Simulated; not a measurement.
All-electron atom: neutral protactinium in [Rn] 5f3 6d1 7s1 (not the ground configuration).

Method: scalar-relativistic Kohn-Sham, LDA (Slater exchange, Perdew-Wang correlation), spin-polarised, spherical densities, finite nucleus; open shells are filled with parallel spins first (spin-orbit coupling, left out, can overturn this in heavy ions); Fermi nuclear charge, rms radius 5.6995 fm; computed with a radial shooting solver on a logarithmic mesh with Libxc functionals.

Energy parts (hartree):
total: -27176.9515
kinetic: 31769.1361
electron-nucleus: -68654.8066
Hartree: 10157.9830
exchange-correlation: -449.2640

Orbitals (lengths in bohr, moments of r in powers of bohr; <r^-3> diverges for s and p1/2; r(max) is where P^2 peaks; r(90%) holds 90 % of the orbital's charge):
| orbital | occ. | eigenvalue (hartree) | <1/r> | <r^-3> | r(max) | r(90%) |
|---|---|---|---|---|---|---|
| 1s up | 1 | -4145.356 | 120.1 | - | 0.008298 | 0.0257 |
| 1s down | 1 | -4145.356 | 120.1 | - | 0.008298 | 0.0257 |
| 2s up | 1 | -771.8596 | 28.31 | - | 0.04917 | 0.0910 |
| 2s down | 1 | -771.8590 | 28.31 | - | 0.04917 | 0.0910 |
| 2p up | 3 | -644.3434 | 23.81 | 45310 | 0.04185 | 0.0885 |
| 2p down | 3 | -644.3428 | 23.81 | 45310 | 0.04185 | 0.0885 |
| 3s up | 1 | -194.0068 | 10.45 | - | 0.1391 | 0.221 |
| 3s down | 1 | -193.9998 | 10.45 | - | 0.1391 | 0.221 |
| 3p up | 3 | -158.4885 | 9.178 | 10940 | 0.1415 | 0.231 |
| 3p down | 3 | -158.4813 | 9.178 | 10940 | 0.1415 | 0.231 |
| 3d up | 5 | -126.9848 | 8.529 | 1229 | 0.1155 | 0.217 |
| 3d down | 5 | -126.9790 | 8.529 | 1229 | 0.1155 | 0.217 |
| 4s up | 1 | -48.90922 | 4.558 | - | 0.3098 | 0.467 |
| 4s down | 1 | -48.90364 | 4.557 | - | 0.3098 | 0.467 |
| 4p up | 3 | -37.29193 | 4.021 | 2860 | 0.3306 | 0.507 |
| 4p down | 3 | -37.28677 | 4.021 | 2859 | 0.3306 | 0.507 |
| 4d up | 5 | -25.38009 | 3.632 | 291.9 | 0.3338 | 0.539 |
| 4d down | 5 | -25.37448 | 3.632 | 291.9 | 0.3338 | 0.539 |
| 4f up | 7 | -12.67941 | 3.287 | 64.75 | 0.2904 | 0.563 |
| 4f down | 7 | -12.67164 | 3.287 | 64.76 | 0.2904 | 0.562 |
| 5s up | 1 | -10.67155 | 2.046 | - | 0.6461 | 0.964 |
| 5s down | 1 | -10.64583 | 2.049 | - | 0.6458 | 0.963 |
| 5p up | 3 | -7.09794 | 1.766 | 666.9 | 0.7180 | 1.10 |
| 5p down | 3 | -7.06441 | 1.769 | 669.6 | 0.7174 | 1.09 |
| 5d up | 5 | -3.29550 | 1.453 | 54.52 | 0.8166 | 1.33 |
| 5d down | 5 | -3.25247 | 1.457 | 54.87 | 0.8153 | 1.32 |
| 5f up | 3 | -0.00984 | 0.7779 | 3.954 | 1.134 | 3.41 |
| 6s up | 1 | -1.59681 | 0.8645 | - | 1.387 | 2.17 |
| 6s down | 1 | -1.54152 | 0.8638 | - | 1.387 | 2.17 |
| 6p up | 3 | -0.76125 | 0.6799 | 102.1 | 1.667 | 2.76 |
| 6p down | 3 | -0.70812 | 0.6791 | 101.6 | 1.668 | 2.76 |
| 6d up | 1 | -0.07173 | 0.3564 | 2.703 | 2.647 | 5.88 |
| 6d down | 0 | -0.02652 | 0.3249 | 2.263 | 2.672 | 7.20 |
| 7s up | 1 | -0.15112 | 0.2938 | - | 3.638 | 6.22 |
| 7s down | 0 | -0.10709 | 0.2786 | - | 3.724 | 6.74 |

The highest occupied level is 5f up at -0.268 eV. The configuration is held as typed, so some empty levels lie below it. The electron density at the nucleus is 6.27e+06 e/bohr^3 (large components only). The spin density at the nucleus is 109.4 e/bohr^3 (1s 0.4, 2s -0.7, 3s -3.3, 4s 2.6, 5s -17.4, 6s 3.1, 7s 124.7).

The run behind this needed 0.5 s (wall time) on one thread (processor not recorded).
